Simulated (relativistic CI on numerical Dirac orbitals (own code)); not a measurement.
**Inner-shell lines of Th⁷⁸⁺**

Calculated at this level of theory: Dirac-Coulomb-Breit CI, separate exchange-only KLI orbitals for each configuration, a model potential for QED, valence Slater integrals scaled by 0.85 (own radial code, finite nucleus).

Configuration list (outside the closed core 1s2 2s2): 2p⁶3s², 2p⁵3s²3d, 2p⁵3s²4s, 2p⁵3s²4d, 2p⁵3s3p3d, 2p⁶3s3p, 2p⁵3s3p4s. Levels of other configurations are missing.

The table holds the strongest lines. The upper levels have an inner-shell vacancy. Auger decay, open to those above the ionisation limit, is not computed, and radiative decays to configurations outside the model are missing too. Absolute energies can be off by a few tenths of a per cent, and at this charge the scaling can make term splittings too narrow, so close lines can change order. LS names give the leading component, which can be well under half, for lower levels too. Brackets number the levels in order of energy.

| λ (Å) | Upper | Lower | A (s⁻¹) | gA (s⁻¹) |
| --- | --- | --- | --- | --- |
| 0.893602 | 2p⁵3s3p3d ³D3 [83] | 2p⁶3s3p ³P°2 [4] | 4.08e+15 | 2.86e+16 |
| 0.89358 | 2p⁵3s3p3d ³P1 [40] | 2p⁶3s3p ³P°0 [2] | 5.75e+15 | 1.73e+16 |
| 0.893574 | 2p⁵3s3p3d ³D2 [41] | 2p⁶3s3p ³P°1 [3] | 6.20e+15 | 3.10e+16 |
| 0.893375 | 2p⁵3s3p3d ³D1 [43] | 2p⁶3s3p ³P°1 [3] | 5.81e+15 | 1.74e+16 |
| 0.893222 | 2p⁵3s3p3d ¹D2 [93] | 2p⁶3s3p ¹P°1 [5] | 4.35e+15 | 2.18e+16 |
| 0.893005 | 2p⁵3s²3d ¹P°1 [27] | 2p⁶3s² ¹S0 [1] | 6.18e+15 | 1.85e+16 |
| 0.892793 | 2p⁵3s3p3d ¹P1 [94] | 2p⁶3s3p ¹P°1 [5] | 6.10e+15 | 1.83e+16 |
| 0.892686 | 2p⁵3s3p3d ¹S0 [95] | 2p⁶3s3p ¹P°1 [5] | 6.26e+15 | 6.26e+15 |
| 0.892599 | 2p⁵3s3p3d ³P2 [88] | 2p⁶3s3p ³P°2 [4] | 5.09e+15 | 2.54e+16 |
| 0.892494 | 2p⁵3s3p3d ³P1 [89] | 2p⁶3s3p ³P°2 [4] | 3.52e+15 | 1.06e+16 |
| 0.724167 | 2p⁵3s3p3d ³D2 [103] | 2p⁶3s3p ³P°1 [3] | 2.97e+15 | 1.48e+16 |
| 0.724046 | 2p⁵3s3p3d ³D1 [102] | 2p⁶3s3p ³P°0 [2] | 2.87e+15 | 8.61e+15 |
| 0.72343 | 2p⁵3s3p3d ³P2 [141] | 2p⁶3s3p ³P°2 [4] | 3.93e+15 | 1.96e+16 |
| 0.723353 | 2p⁵3s3p3d ³P1 [107] | 2p⁶3s3p ³P°1 [3] | 2.90e+15 | 8.71e+15 |
| 0.72327 | 2p⁵3s3p3d ⁵P1 [142] | 2p⁶3s3p ³P°2 [4] | 3.98e+15 | 1.20e+16 |
| 0.723229 | 2p⁵3s3p3d ³D1 [147] | 2p⁶3s3p ¹P°1 [5] | 3.79e+15 | 1.14e+16 |
| 0.723135 | 2p⁵3s²3d ³D°1 [99] | 2p⁶3s² ¹S0 [1] | 3.97e+15 | 1.19e+16 |
| 0.723126 | 2p⁵3s3p3d ³F2 [148] | 2p⁶3s3p ¹P°1 [5] | 4.00e+15 | 2.00e+16 |
| 0.723007 | 2p⁵3s3p3d ³D3 [143] | 2p⁶3s3p ³P°2 [4] | 3.96e+15 | 2.77e+16 |
| 0.682549 | 2p⁵3s²4d ¹P°1 [135] | 2p⁶3s² ¹S0 [1] | 2.26e+15 | 6.78e+15 |

Cost: the calculation behind this took 0.84 s of wall time on one thread (processor not recorded).
